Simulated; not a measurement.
Results of a calculation; reference values are marked as such.
Og, 118 electrons, occupied as [Rn] 5f14 6d10 7s2 7p6 (a chosen configuration; the ground configuration is not known). Code: a radial shooting solver on a logarithmic mesh with Libxc functionals. Model: scalar-relativistic Kohn-Sham, PBE, spin-polarised, spherical densities, point nucleus.

Normalised radial functions P(r) = r R(r), r in bohr:

r,6d,7s,7p
0.0005825,0.0000,0.0719,0.0013
0.0008021,0.0000,0.0810,0.0021
0.001096,0.0001,0.0895,0.0033
0.001509,0.0001,0.0966,0.0053
0.002062,0.0003,0.1003,0.0083
0.002839,0.0007,0.0983,0.0131
0.003879,0.0015,0.0874,0.0201
0.005299,0.0033,0.0642,0.0303
0.007298,0.0072,0.0248,0.0446
0.00997,0.0153,-0.0281,0.0620
0.01373,0.0319,-0.0880,0.0804
0.01876,0.0622,-0.1308,0.0915
0.02583,0.1148,-0.1249,0.0825
0.03529,0.1881,-0.0437,0.0396
0.04821,0.2636,0.0936,-0.0369
0.06639,0.2836,0.1880,-0.1115
0.0907,0.1622,0.0994,-0.1040
0.1249,-0.1239,-0.1515,0.0269
0.1706,-0.3697,-0.2423,0.1590
0.235,-0.2466,0.0621,0.0820
0.321,0.2550,0.3456,-0.1620
0.4386,0.5562,0.0442,-0.1939
0.604,0.1193,-0.4670,0.1351
0.8251,-0.6649,-0.2664,0.3470
1.136,-1.0381,0.5055,0.0656
1.552,-0.8054,0.9108,-0.4320
2.138,-0.3802,0.6973,-0.6983
2.921,-0.1155,0.3087,-0.6085
3.99,-0.0207,0.0792,-0.3552
5.495,-0.0018,0.0101,-0.1379
7.507,-0.0001,0.0006,-0.0348

6d: eigenvalue -35.951 eV, 3 radial nodes at r = 0.110, 0.278, 0.634 bohr, <r> = 1.30 bohr, 90 % of the charge inside 1.89 bohr. 7s: eigenvalue -28.626 eV, 6 radial nodes at r = 0.00852, 0.0392, 0.104, 0.224, 0.449, 0.928 bohr, <r> = 1.77 bohr, 90 % of the charge inside 2.52 bohr. 7p: eigenvalue -7.089 eV, 5 radial nodes at r = 0.0420, 0.119, 0.262, 0.540, 1.18 bohr, <r> = 2.70 bohr, 90 % of the charge inside 4.00 bohr.

Run time: the calculation behind this took 0.54 s of wall time on one thread (processor not recorded).
